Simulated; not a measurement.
Results of a calculation; reference values are marked as such.
Isoelectronic series with 1 electrons, each ion in its NIST ground configuration. Level of theory: scalar-relativistic Kohn-Sham, PBE, spin-polarised, spherical densities, finite nucleus; open shells are filled with parallel spins first (spin-orbit coupling, left out, can overturn this in heavy ions); Fermi nuclear charge, rms radius of each element as measured or else 0.836 A^(1/3) + 0.57 fm (a radial shooting solver on a logarithmic mesh with Libxc functionals). Total energies (hartree) and mean radii <r> (bohr):

ion    configuration  E (hartree)    1s up
H                1s1     -0.50000    1.542
C5+              1s1    -17.97634   0.2510
S15+             1s1   -128.34271  0.09349
Sc20+            1s1   -221.68238  0.07096
Fe25+            1s1   -340.93994  0.05706
Ga30+            1s1   -486.62194  0.04760
Kr35+            1s1   -659.36520  0.04073
Pd45+            1s1  -1089.32249  0.03137
Sb50+            1s1  -1348.61191  0.02802
Ba55+            1s1   -1639.1666  0.02524
Pm60+            1s1   -1962.5938  0.02289
Dy65+            1s1   -2320.7834  0.02087
Lu70+            1s1   -2716.0413  0.01910
Os75+            1s1   -3151.1329  0.01754
Tl80+            1s1   -3629.3479  0.01615
Rn85+            1s1   -4154.5704  0.01489

Estimate the row of Nb40+ (1s1).

Answer. E (hartree) -859.95108; 1s up 0.03550.

Time and hardware: 17 timed runs behind this needed 0.05 to 0.06 s of wall time each (median 0.05 s), on one thread (processor not recorded).
